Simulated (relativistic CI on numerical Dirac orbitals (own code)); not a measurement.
# Level scheme of Md31+

Calculated at this level of theory: Dirac-Coulomb-Breit CI, separate exchange-only KLI orbitals for each configuration, model QED, unscaled Slater integrals (own radial code, finite nucleus).

Configuration list (outside the closed core [Kr] 4d10 4f14): 5s2.5p6.5d2, 5s2.5p6.5d.5f, 5s2.5p5.5d3, 5s2.5p6.5d.5g, 5s2.5p6.5d.6s, 5s.5p6.5d3, 5s2.5p5.5d2.5f, 5s2.5p6.5d.6p, 5s2.5p6.5f.6s, 5s2.5p5.5d2.5g, 5s.5p6.5d2.5f, 5s2.5p6.5f2, 5s2.5p5.5f3, 5s2.5p6.6s2, 5s2.5p5.5f.6s2. Double excitations out of closed p, d and f shells are left out; levels of such configurations are missing from the list, as are those of other unlisted configurations, and high levels can miss mixing partners. These lack a partner that the ground configuration has and come out too high: 5s2.5p5.5d2.5g, 5s.5p6.5d2.5f.

The lowest level is 5s2.5p6.5d2 3F_2, with 73 % of that term; Hund's rules for 5s2.5p6.5d2 give 3F with J = 2, in agreement.

```csv
No.,Configuration,Term,J,E (eV),%,Next component (%),jj configuration (%)
1,5s2.5p6.5d2,3F,2,0.000,73,23 1D,5d3/2^2 (99)
2,5s2.5p6.5d2,3P,0,6.200,70,29 1S,5d3/2^2 (98)
3,5s2.5p6.5d2,3F,3,20.033,99,1 5s2.5p5.5d2.5f 3F,5d3/2 5d5/2 (99)
4,5s2.5p6.5d2,3P,2,22.782,49,29 1D,5d3/2 5d5/2 (99)
5,5s2.5p6.5d2,3P,1,23.736,99,1 5s2.5p5.5d2.5f 3P,5d3/2 5d5/2 (99)
6,5s2.5p6.5d2,1G,4,23.847,70,29 3F,5d3/2 5d5/2 (98)
7,5s2.5p6.5d2,3F,4,42.341,70,29 1G,5d5/2^2 (98)
8,5s2.5p6.5d2,1D,2,44.468,47,47 3P,5d5/2^2 (99)
9,5s2.5p6.5d2,1S,0,51.541,70,29 3P,5d5/2^2 (98)
10,5p5.5d3(2D),3D°,2,129.417,27,20 5F°,5p3/2^3 5d3/2^3 (96)
11,5p5.5d3(4F),5D°,1,130.876,29,20 3P°,5p3/2^3 5d3/2^3 (91)
12,5p5.5d3(4F),5D°,0,131.933,52,42 3P°,5p3/2^3 5d3/2^3 (96)
13,5p5.5d3(2D),3F°,3,133.144,25,17 3G°,5p3/2^3 5d3/2^3 (96)
14,5p5.5d3(4F),5F°,3,146.333,37,27 5D°,5p3/2^3 5d3/2^2 5d5/2 (96)
15,5p5.5d3(4P),5S°,2,148.027,31,21 3P°,5p3/2^3 5d3/2^2 5d5/2 (96)
16,5p5.5d3(4F),5G°,4,148.320,31,26 5F°,5p3/2^3 5d3/2^2 5d5/2 (96)
17,5p5.5d3(2G),3F°,2,149.863,39,36 5D°,5p3/2^3 5d3/2^2 5d5/2 (95)
18,5p5.5d3(4F),5D°,1,150.392,40,35 3D°,5p3/2^3 5d3/2^2 5d5/2 (97)
19,5p5.5d3(2F),3G°,5,151.030,31,30 3H°,5p3/2^3 5d3/2^2 5d5/2 (95)
20,5p5.5d3(4P),3P°,0,151.306,40,36 5D°,5p3/2^3 5d3/2^2 5d5/2 (93)
21,5p5.5d3(4F),3G°,3,151.358,44,26 3F°,5p3/2^3 5d3/2^2 5d5/2 (96)
22,5p5.5d3(2G),3F°,4,151.476,31,18 1G°,5p3/2^3 5d3/2^2 5d5/2 (97)
23,5p5.5d3(2G),3H°,6,151.775,44,24 3I°,5p3/2^3 5d3/2^2 5d5/2 (98)
24,5p5.5d3(4F),3G°,4,153.947,31,21 3F°,5p3/2^3 5d3/2^2 5d5/2 (97)
25,5p5.5d3(4P),3D°,2,154.358,32,24 1D°,5p3/2^3 5d3/2^2 5d5/2 (96)
26,5p5.5d3(2P),3S°,1,154.389,33,27 3P°,5p3/2^3 5d3/2^2 5d5/2 (97)
27,5p5.5d3(4F),3G°,3,154.677,25,20 5D°,5p3/2^3 5d3/2^2 5d5/2 (95)
28,5p5.5d3(2G),3G°,5,157.112,32,29 1H°,5p3/2^3 5d3/2^2 5d5/2 (97)
29,5p5.5d3(2D),3F°,4,158.883,32,26 5D°,5p3/2^3 5d3/2^2 5d5/2 (93)
30,5p5.5d3(2D),3P°,2,160.149,34,20 3D°,5p3/2^3 5d3/2^2 5d5/2 (95)
31,5p5.5d3(2H),3G°,3,160.670,54,17 1F°,5p3/2^3 5d3/2^2 5d5/2 (74)
32,5p5.5d3(2D),3D°,3,163.571,40,16 5P°,5p3/2^3 5d3/2^2 5d5/2 (91)
33,5p5.5d3(2G),3F°,2,164.426,41,17 1D°,5p3/2^3 5d3/2^2 5d5/2 (76)
34,5p5.5d3(4F),5F°,4,167.279,26,24 3G°,5p3/2^3 5d3/2 5d5/2^2 (95)
35,5p5.5d3(4P),3D°,1,167.547,32,21 3P°,5p3/2^3 5d3/2^2 5d5/2 (89)
36,5p5.5d3(2D),3D°,2,168.768,31,22 3F°,5p3/2^3 5d3/2 5d5/2^2 (97)
37,5p5.5d3(4F),5G°,5,169.099,38,25 5F°,5p3/2^3 5d3/2 5d5/2^2 (94)
38,5p5.5d3(2F),3D°,1,169.792,41,20 1P°,5p3/2^3 5d3/2^2 5d5/2 (66)
39,5p5.5d3(4F),5G°,6,170.595,51,25 3I°,5p3/2^3 5d3/2 5d5/2^2 (96)
40,5p5.5d3(4P),5D°,3,171.847,21,20 3G°,5p3/2^3 5d3/2 5d5/2^2 (94)
41,5p5.5d3(2P),3D°,2,171.897,33,13 3P°,5p3/2^3 5d3/2 5d5/2^2 (93)
42,5p5.5d3(2D),3P°,1,172.334,60,17 5D°,5p3/2^3 5d3/2 5d5/2^2 (93)
43,5p5.5d3(4F),3G°,4,172.553,33,24 3F°,5p3/2^3 5d3/2 5d5/2^2 (95)
44,5p5.5d3(2H),3I°,7,172.897,100,,5p3/2^3 5d3/2 5d5/2^2 (100)
45,5p5.5d3(4F),3G°,5,172.919,36,33 3H°,5p3/2^3 5d3/2 5d5/2^2 (96)
```

Energies count from the lowest computed level; ° marks odd parity. Percentages are summed over parent terms; the parents shown are those of the largest component, closed shells are left out there. Filled j subshells are mostly left out of the jj labels.

The mean weight of the leading LS term, summed over parents, in these 45 levels is 45 %, and that of the leading jj configuration (from the same eigenvectors) 94 %, so jj coupling describes them better and the LS labels are nominal.

At this charge energies of transitions that change n are usually good to better than 1 %, and those within a shell (Δn = 0) to a few per cent. Terms inside the open d or f shell come out 10 to 20 % too wide with unscaled integrals.

LS names give the leading component of a level, which can be under half, so a name can repeat, a term be missing and a line seem to break the LS rules.

Run time: the run behind this took 2.8 s of wall time on one thread of Arm Neoverse N1. The host was shared with other jobs, which can slow a run.
